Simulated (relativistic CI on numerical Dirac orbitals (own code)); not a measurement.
## Electric-dipole lines of Md⁷⁷⁺

These numbers are calculated, not measured: Dirac-Coulomb-Breit CI, KLI orbitals optimised for each configuration, a model potential for QED, unscaled Slater integrals (own radial code, finite nucleus).

CI space (outside the closed core [Ne]): 3s²3p⁶3d⁶, 3s²3p⁵3d⁷, 3s²3p⁴3d⁸, 3s3p⁶3d⁷, 3p⁶3d⁸, 3s3p⁵3d⁸, 3s²3p⁶3d⁵4s, 3s²3p⁶3d⁵4p, 3s²3p⁴3d⁷4s, 3s²3p⁶3d⁵4d, 3s²3p⁵3d⁶4s, 3s²3p⁶3d⁵4f, 3s²3p⁴3d⁷4p, 3s²3p⁴3d⁷4d, 3s²3p⁵3d⁶4p, 3s²3p⁶3d⁴4s², 3s3p⁵3d⁷4s, 3s²3p⁵3d⁶4d, 3s²3p⁶3d⁵5s, 3s3p⁶3d⁶4s, 3s²3p⁵3d⁵4s², 3p⁶3d⁷4s, 3p⁶3d⁷4d, 3s3p⁶3d⁵4s². Levels of other configurations are missing.

```
λ vac (Å)                Lower                 Upper   A (s⁻¹)  E lower (eV)  E upper (eV)
   5.8118   3s²3p⁶3d⁶ ³H5 [20]  3s²3p⁵3d⁷ ³F°4 [167]  3.66e+13        609.78       2743.09
   5.8124   3s²3p⁶3d⁶ ¹I6 [21]  3s²3p⁵3d⁷ ³G°5 [169]  5.39e+13        612.76       2745.88
   5.8559  3s²3p⁵3d⁷ ³I°7 [51]   3s²3p⁴3d⁸ ³H6 [213]  7.53e+13       1118.31       3235.57
   5.8649    3s²3p⁶3d⁶ ³H6 [7]  3s²3p⁵3d⁷ ³G°5 [152]  5.23e+13        304.23       2418.25
   5.8682    3s²3p⁶3d⁶ ³G5 [8]  3s²3p⁵3d⁷ ³G°5 [152]  2.32e+13        305.45       2418.25
   5.8789    3s²3p⁶3d⁶ ⁵D4 [4]  3s²3p⁵3d⁷ ³F°4 [151]  2.55e+13        294.95       2403.92
   5.8806    3s²3p⁶3d⁶ ⁵D3 [5]  3s²3p⁵3d⁷ ³F°4 [151]  2.12e+13        295.57       2403.92
   5.8811   3s²3p⁶3d⁶ ¹G4 [12]  3s²3p⁵3d⁷ ³F°3 [156]  4.97e+13        342.04       2450.23
   5.9083    3s²3p⁶3d⁶ ³G5 [8]  3s²3p⁵3d⁷ ³F°4 [151]  2.09e+13        305.45       2403.92
   5.9344   3s²3p⁶3d⁶ ¹I6 [21]  3s²3p⁵3d⁷ ³I°6 [164]  2.93e+13        612.76       2702.00
   6.2533  3s²3p⁵3d⁷ ⁵G°6 [30]    3s3p⁶3d⁷ ⁵F5 [174]  5.38e+13        787.62       2770.34
   14.162    3s²3p⁶3d⁶ ³F4 [1]   3s²3p⁵3d⁷ ³D°3 [39]  7.51e+12          0.00        875.47
   14.173    3s²3p⁶3d⁶ ⁵D4 [4]   3s²3p⁵3d⁷ ³G°3 [66]  3.88e+12        294.95       1169.75
   14.198    3s²3p⁶3d⁶ ³G5 [8]   3s²3p⁵3d⁷ ³F°4 [70]  6.58e+12        305.45       1178.67
   14.200    3s²3p⁶3d⁶ ³H6 [7]   3s²3p⁵3d⁷ ³G°5 [69]  6.63e+12        304.23       1177.36
   14.440   3s²3p⁶3d⁶ ¹I6 [21]   3s²3p⁵3d⁷ ¹H°5 [95]  6.16e+12        612.76       1471.37
   14.487    3s²3p⁶3d⁶ ³F4 [1]   3s²3p⁵3d⁷ ³F°4 [37]  6.07e+12          0.00        855.83
   14.758    3s²3p⁶3d⁶ ⁵D3 [5]   3s²3p⁵3d⁷ ³D°3 [57]  3.76e+12        295.57       1135.68
   14.821    3s²3p⁶3d⁶ ³H6 [7]   3s²3p⁵3d⁷ ³H°6 [61]  3.73e+12        304.23       1140.78
   14.845    3s²3p⁶3d⁶ ⁵D4 [4]   3s²3p⁵3d⁷ ³F°4 [55]  2.45e+12        294.95       1130.12
```

Terms are leading LS components. Brackets give the number of a level in order of energy, since labels repeat. The list gives strong lines, with weight on those to low levels, without lines whose two gauges differ by over a factor of 2.5, among the lowest 400 of 9930 levels, so that lines to higher ones, which can be the strongest, are missing. Levels whose partners in the same complex of configurations lie outside the list can be far off, and so can their lines. Rates are taken at the computed energies, electric ones in the length gauge.

At this charge energies of transitions that change n are usually good to better than 1 %, and those within a shell (Δn = 0) to a few per cent.

LS names give the leading component of a level, which can be under half, so a name can repeat, a term be missing and a line seem to break the LS rules.

The calculation behind this took 19 s of wall time on one thread (processor not recorded).
